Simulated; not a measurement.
Steps of a relaxation of C3H10OSn (`CC[O][SnH2][CH3]`) with RKS PBE0-D4/def2-TZVP.

```sh
$ dft run in.yaml --threads 2 --pin off --events-out ev --progress --plain --max-ram 32768MiB --backend cuda --devices 0, --max-vram 18GiB
```

```yaml
crystal:
  periodic: [false, false, false]
  atoms:
    - {symbol: C, position_ang: [-2.468660, 0.962950, 0.056440]}
    - {symbol: C, position_ang: [-0.991740, 1.294360, -0.078630]}
    - {symbol: O, position_ang: [-0.265890, 0.098110, -0.028950]}
    - {symbol: Sn, position_ang: [1.699130, -0.112400, -0.075750]}
    - {symbol: C, position_ang: [1.834430, -2.247740, 0.098170]}
    - {symbol: H, position_ang: [-3.058660, 1.874190, 0.015110]}
    - {symbol: H, position_ang: [-2.770200, 0.299720, -0.749220]}
    - {symbol: H, position_ang: [-2.645650, 0.460490, 1.002880]}
    - {symbol: H, position_ang: [-0.815080, 1.815240, -1.027620]}
    - {symbol: H, position_ang: [-0.688340, 1.968580, 0.731780]}
    - {symbol: H, position_ang: [2.276140, 0.591730, -1.510280]}
    - {symbol: H, position_ang: [2.356310, 0.822770, 1.181180]}
    - {symbol: H, position_ang: [2.867350, -2.573420, 0.074980]}
    - {symbol: H, position_ang: [1.379010, -2.553010, 1.034250]}
    - {symbol: H, position_ang: [1.291850, -2.701560, -0.724360]}
basis:
  gaussian: {orbitals: def2-TZVP}
hamiltonian: {xc: pbe0, dispersion: d4}
relax: {f_tol: 0.005, max_steps: 150}
```

Positions (Å) and forces (eV/Å) along the path, 8 of 10 steps:

```xyz
15
step=1 energy=-11148.7228 eV
C    -2.469    0.963    0.056    0.509    0.153   -0.047
C    -0.992    1.294   -0.079   -0.073   -0.228    0.024
O    -0.266    0.098   -0.029    0.162   -0.305    0.017
Sn    1.699   -0.112   -0.076   -0.388   -0.220    0.028
C     1.834   -2.248    0.098    0.002    0.475   -0.032
H    -3.059    1.874    0.015   -0.205    0.147    0.000
H    -2.770    0.300   -0.749   -0.098   -0.093   -0.131
H    -2.646    0.460    1.003   -0.082   -0.073    0.162
H    -0.815    1.815   -1.028    0.002    0.132   -0.082
H    -0.688    1.969    0.732    0.007    0.142    0.060
H     2.276    0.592   -1.510    0.037   -0.040   -0.289
H     2.356    0.823    1.181    0.057    0.008    0.290
H     2.867   -2.573    0.075    0.215   -0.070   -0.007
H     1.379   -2.553    1.034   -0.066   -0.004    0.148
H     1.292   -2.702   -0.724   -0.079   -0.024   -0.140
15
step=2 energy=-11148.7413 eV
C    -2.470    0.987    0.054    0.234    0.048   -0.021
C    -0.987    1.276   -0.077   -0.126   -0.060    0.014
O    -0.288    0.061   -0.026   -0.019   -0.069    0.007
Sn    1.671   -0.106   -0.076    0.132    0.121   -0.009
C     1.872   -2.205    0.094   -0.039   -0.006    0.000
H    -3.050    1.910    0.013   -0.052    0.044    0.000
H    -2.792    0.329   -0.754   -0.042   -0.021   -0.037
H    -2.668    0.486    1.002   -0.037   -0.015    0.046
H    -0.798    1.801   -1.025    0.016    0.039   -0.036
H    -0.672    1.951    0.733    0.020    0.044    0.029
H     2.215    0.474   -1.616   -0.051    0.056    0.297
H     2.305    0.723    1.307   -0.069    0.007   -0.300
H     2.913   -2.521    0.069    0.046   -0.009   -0.003
H     1.418   -2.510    1.035   -0.006   -0.082    0.033
H     1.330   -2.657   -0.733   -0.007   -0.096   -0.018
15
step=3 energy=-11148.7652 eV
C    -2.473    0.998    0.053    0.151    0.032   -0.014
C    -0.988    1.272   -0.076   -0.079   -0.023    0.008
O    -0.301    0.050   -0.024   -0.030   -0.084    0.009
Sn    1.658   -0.122   -0.075    0.029    0.031   -0.004
C     1.875   -2.227    0.095    0.004    0.040   -0.003
H    -3.045    1.927    0.011   -0.025    0.019    0.000
H    -2.803    0.343   -0.756   -0.028   -0.005   -0.016
H    -2.679    0.499    1.002   -0.026   -0.003    0.019
H    -0.793    1.796   -1.024    0.014    0.022   -0.016
H    -0.668    1.945    0.734    0.016    0.023    0.012
H     2.214    0.524   -1.566   -0.026    0.002    0.039
H     2.301    0.764    1.249   -0.028   -0.005   -0.038
H     2.925   -2.518    0.068    0.015   -0.017    0.000
H     1.433   -2.550    1.037    0.006   -0.017    0.010
H     1.344   -2.701   -0.730    0.006   -0.016   -0.007
15
step=4 energy=-11148.7714 eV
C    -2.488    1.057    0.048    0.009    0.033   -0.005
C    -0.996    1.257   -0.071    0.121   -0.226    0.011
O    -0.369   -0.007   -0.012    0.024    0.069   -0.012
Sn    1.599   -0.166   -0.071   -0.062    0.148    0.007
C     1.947   -2.254    0.095   -0.049    0.000    0.002
H    -3.013    2.014    0.003   -0.016    0.007    0.001
H    -2.849    0.422   -0.764   -0.002    0.010    0.006
H    -2.728    0.569    0.995   -0.006    0.009   -0.008
H    -0.760    1.768   -1.018   -0.014    0.003   -0.004
H    -0.641    1.911    0.740   -0.013    0.009    0.008
H     2.108    0.516   -1.563   -0.001   -0.022    0.035
H     2.197    0.760    1.247    0.003   -0.034   -0.040
H     3.014   -2.477    0.063   -0.002    0.023   -0.002
H     1.532   -2.610    1.037    0.004   -0.011    0.001
H     1.448   -2.762   -0.730    0.004   -0.017   -0.001
15
step=5 energy=-11148.7736 eV
C    -2.485    1.060    0.047   -0.026    0.010    0.001
C    -0.989    1.236   -0.070    0.051   -0.099    0.003
O    -0.372   -0.030   -0.009   -0.015    0.102   -0.006
Sn    1.595   -0.156   -0.070   -0.044   -0.024    0.003
C     1.937   -2.246    0.094    0.056   -0.008    0.001
H    -2.998    2.025    0.001    0.017   -0.017    0.001
H    -2.856    0.430   -0.765    0.005    0.011    0.010
H    -2.736    0.576    0.994    0.001    0.010   -0.013
H    -0.748    1.746   -1.016   -0.014    0.001    0.000
H    -0.629    1.889    0.742   -0.015    0.004    0.004
H     2.102    0.526   -1.560   -0.003   -0.006    0.009
H     2.195    0.769    1.244   -0.001   -0.013   -0.011
H     3.008   -2.452    0.060   -0.025   -0.028    0.004
H     1.531   -2.611    1.038    0.006    0.026   -0.010
H     1.446   -2.764   -0.729    0.006    0.031    0.004
15
step=6 energy=-11148.7744 eV
C    -2.488    1.061    0.045   -0.007   -0.009    0.001
C    -0.991    1.233   -0.066    0.013    0.029   -0.003
O    -0.371   -0.026   -0.002    0.000   -0.041    0.005
Sn    1.595   -0.158   -0.070    0.000   -0.003   -0.001
C     1.945   -2.246    0.094   -0.002    0.002    0.000
H    -2.993    2.029   -0.004   -0.001    0.003   -0.001
H    -2.860    0.434   -0.768    0.001   -0.002    0.001
H    -2.746    0.582    0.992    0.001   -0.003   -0.001
H    -0.751    1.743   -1.013   -0.001    0.009   -0.010
H    -0.637    1.890    0.744    0.000    0.011    0.009
H     2.096    0.523   -1.561   -0.001    0.002   -0.003
H     2.202    0.763    1.242    0.001    0.003    0.002
H     3.014   -2.461    0.060   -0.001    0.002    0.000
H     1.536   -2.607    1.037    0.000   -0.001   -0.001
H     1.450   -2.759   -0.731    0.000   -0.001    0.002
15
step=9 energy=-11148.7745 eV
C    -2.487    1.061    0.041    0.002   -0.003    0.000
C    -0.989    1.235   -0.058    0.002    0.003   -0.001
O    -0.371   -0.026    0.017   -0.002    0.002    0.001
Sn    1.594   -0.158   -0.070    0.001    0.001   -0.001
C     1.944   -2.247    0.092   -0.001    0.000    0.000
H    -2.995    2.027   -0.014    0.001    0.000    0.000
H    -2.851    0.429   -0.772    0.000    0.000    0.000
H    -2.751    0.583    0.987    0.000    0.001    0.000
H    -0.741    1.741   -1.006   -0.001   -0.001    0.002
H    -0.642    1.895    0.753   -0.002   -0.002   -0.001
H     2.077    0.523   -1.567    0.000   -0.001   -0.001
H     2.217    0.764    1.234    0.000   -0.001    0.001
H     3.013   -2.460    0.066    0.001    0.000    0.000
H     1.529   -2.608    1.033    0.000    0.000    0.000
H     1.455   -2.759   -0.735    0.000    0.000    0.000
15
step=10 energy=-11148.7745 eV
C    -2.487    1.060    0.040    0.002   -0.002    0.000
C    -0.989    1.235   -0.056   -0.001    0.002   -0.001
O    -0.371   -0.025    0.024    0.000    0.002    0.000
Sn    1.594   -0.158   -0.070   -0.002   -0.003    0.001
C     1.944   -2.246    0.092   -0.001    0.000    0.000
H    -2.995    2.027   -0.019    0.001    0.000    0.000
H    -2.848    0.428   -0.774    0.000    0.001    0.000
H    -2.754    0.584    0.986    0.000    0.001    0.000
H    -0.739    1.740   -1.003   -0.001   -0.001    0.002
H    -0.645    1.897    0.756   -0.001   -0.003   -0.001
H     2.071    0.521   -1.571    0.001    0.002    0.003
H     2.221    0.763    1.233    0.001    0.002   -0.004
H     3.013   -2.460    0.066    0.001    0.000    0.000
H     1.528   -2.607    1.032    0.000    0.000    0.000
H     1.455   -2.758   -0.736    0.000    0.000    0.000
```

Run time 60 s (2 threads of an AMD EPYC 7R13 on a shared host and a share of an NVIDIA H100 80 GB); peak host memory 0.87 GiB.
